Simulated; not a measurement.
The numbers below are computed, except where a source is named.
These are the eigenvalues of the occupied orbitals of an atom or ion with whole-number occupations (eV). Level of theory: Dirac Kohn-Sham, relativistic LDA (MacDonald-Vosko exchange, VWN5 correlation), spin-unpolarised, spherical densities, finite nucleus; Fermi nuclear charge, rms radius of each element as measured or else 0.836 A^(1/3) + 0.57 fm (a radial shooting solver on a logarithmic mesh with Libxc functionals).

orbital  eigenvalue
1s1/2     -172131.0
2s1/2     -34524.16
2p1/2     -33571.83
2p3/2     -24909.29
3s1/2     -9298.061
3p1/2     -8842.593
3p3/2     -6762.133
3d3/2     -6053.982
3d5/2     -5679.132
4s1/2     -2731.020
4p1/2     -2511.712
4p3/2     -1926.571
4d3/2     -1584.824
4d5/2     -1485.919
4f5/2     -1034.016
4f7/2     -1005.208
5s1/2     -817.2267
5p1/2     -721.1471
5p3/2     -556.2476
5d3/2     -415.5351
5d5/2     -391.1224
6s1/2     -274.6716
6p1/2     -239.5664
5f5/2     -225.3431
5f7/2     -220.2566
6p3/2     -200.8182

Which element is it, and in what charge state? The configuration may be excited. Open shells, if any, fill j = l - 1/2 first.

Answer. Z = 108, hassium, charge +11: Hs11+ in [Rn] 5f11. The list shows which subshells hold electrons but not how many an open one holds; the 1s level, -6325.7 hartree, gives Z - s = 112.5 by -(Z - s)^2/2, which with screening and relativity narrows Z to a few neighbours, and the depths of the outer levels then fix element, charge and occupations together.

Run time: the run behind this took 0.19 s of wall time on one thread (processor not recorded).
